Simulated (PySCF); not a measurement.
## Polarisability of `C[P@+]12CC[C@H](CC1)C2`

Species: C₇H₁₄P (charge +1).
Structure used (PBE0-D3(BJ)/def2-SVP), in Å, numbered top down from 1:
```xyz
22
C7H14P angstrom
C      2.615   -0.544    0.124
P      0.853   -0.230    0.078
C      0.268    1.224   -0.834
C     -1.227    0.850   -1.055
C     -1.515   -0.491   -0.347
C     -1.498   -0.325    1.189
C     -0.029   -0.102    1.656
C     -0.309   -1.397   -0.678
H      3.004   -0.624   -0.902
H      3.122    0.285    0.641
H      2.809   -1.482    0.665
H      0.417    2.134   -0.235
H      0.828    1.347   -1.773
H     -1.890    1.642   -0.681
H     -1.422    0.748   -2.131
H     -2.464   -0.925   -0.689
H     -2.140    0.510    1.498
H     -1.898   -1.232    1.664
H      0.322   -0.871    2.359
H      0.148    0.880    2.118
H     -0.326   -2.372   -0.169
H     -0.136   -1.539   -1.755
```

Level: wB97X-D/def2-SVPD (PySCF), static field, nuclei fixed, core orbitals frozen in the response. The polarisability tensor in these axes (au):

```
x   102.25  -1.57   0.91
y    -1.57  83.89  -2.41
z     0.91  -2.41  86.92
```

Give the principal values, the mean and the anisotropy Δα = √{½[(α1 − α2)² + (α2 − α3)² + (α1 − α3)²]}.

Principal values 82.51, 88.08 and 102.46 au; mean 91.02 au = 13.49 Å³ = 15.01 × 10⁻⁴⁰ C²·m²/J; Δα = 17.83 au (20 % of the mean).

Give the principal axes and the span of the nuclei along them.

Largest value along (0.99, -0.09, 0.07), where the nuclei span 5.53 Å; middle along (-0.11, -0.47, 0.88), 4.72 Å; least along (0.05, 0.88, 0.47), 3.98 Å. The response follows the extents in order.

Sum over states: ᾱ = Σ f/ω², ω in Eh. What share falls to these 10 lowest TDDFT singlets (eV, f)? 8.65, 0.0157; 9.16, 0.0539; 9.22, 0.0164; 9.33, 0.0010; 9.40, 0.0351; 9.49, 0.0076; 9.50, 0.0190; 9.58, 0.0258; 9.78, 0.0138; 9.90, 0.0034.

They add up to 1.64 au, 1.8 % of the 91.02 au; the largest single term is 0.48 au, from the state at 9.16 eV. Terms in order: 0.16, 0.48, 0.14, 0.01, 0.29, 0.06, 0.16, 0.21, 0.11, 0.03 au. Higher excitations give the rest. The strengths listed sum to 0.192.

Rayleigh depolarisation ratio (linearly polarised light, static tensor)?

ρ = 3Δα²/(45ᾱ² + 4Δα²) = 953.5/(372790 + 1271.3) = 0.00255.

Traceless (Buckingham) quadrupole moment about the centre of nuclear charge: eigenvalues?

-4.96, -2.62, 7.58 D·Å. The values depend on the origin, since the species is charged. The electronic extent ⟨r²⟩ about the same centre is 1021 bohr², a root-mean-square distance of 2.02 Å for the 70 electrons.

Isolated species at its PBE0-D3(BJ)/def2-SVP geometry, gas phase.

wB97X-D is run here without its empirical dispersion term; that term would change no orbital, density or response property at a fixed geometry.

The TDDFT wB97X-D/def2-SVPD run behind this (22 atoms in its input) needed 6.3 min (wall time) on one thread of Intel Xeon 6975P-C, with a peak memory of 1.4 GiB. The host was shared with other jobs, which can slow a run.
